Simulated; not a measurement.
The numbers below are computed, except where a source is named.
Removal energies from the mendelevium ion Md13+, [Hg] 5f(5/2: 6, 7/2: 0) 6p(1/2: 2, 3/2: 0), by Delta-SCF beside the eigenvalue of the level emptied. Level of theory: Dirac Kohn-Sham, PBE, spin-unpolarised, spherical densities, finite nucleus; Fermi nuclear charge, rms radius of each element as measured or else 0.836 A^(1/3) + 0.57 fm (a radial shooting solver on a logarithmic mesh with Libxc functionals). Sub-shells are occupied by j as written (lower j first in brackets).

| removed from | final configuration | Delta-SCF (eV) | -eigenvalue (eV) |
|---|---|---|---|
| 5f5/2 | [Hg] 5f(5/2: 5, 7/2: 0) 6p(1/2: 2, 3/2: 0) | 243.87 | 231.33 |
| 6p1/2 | [Hg] 5f(5/2: 6, 7/2: 0) 6p(1/2: 1, 3/2: 0) | 252.23 | 242.54 |
| 6s1/2 | [Xe] 4f14 5d10 5f(5/2: 6, 7/2: 0) 6s1 6p(1/2: 2, 3/2: 0) | 282.48 | 272.30 |
| 5d5/2 | [Xe] 4f14 5d(3/2: 4, 5/2: 5) 5f(5/2: 6, 7/2: 0) 6s2 6p(1/2: 2, 3/2: 0) | 383.83 | 369.72 |

Run times: 5 timed runs behind this needed 0.21 to 0.24 s of wall time each (median 0.21 s), on one thread (processor not recorded).
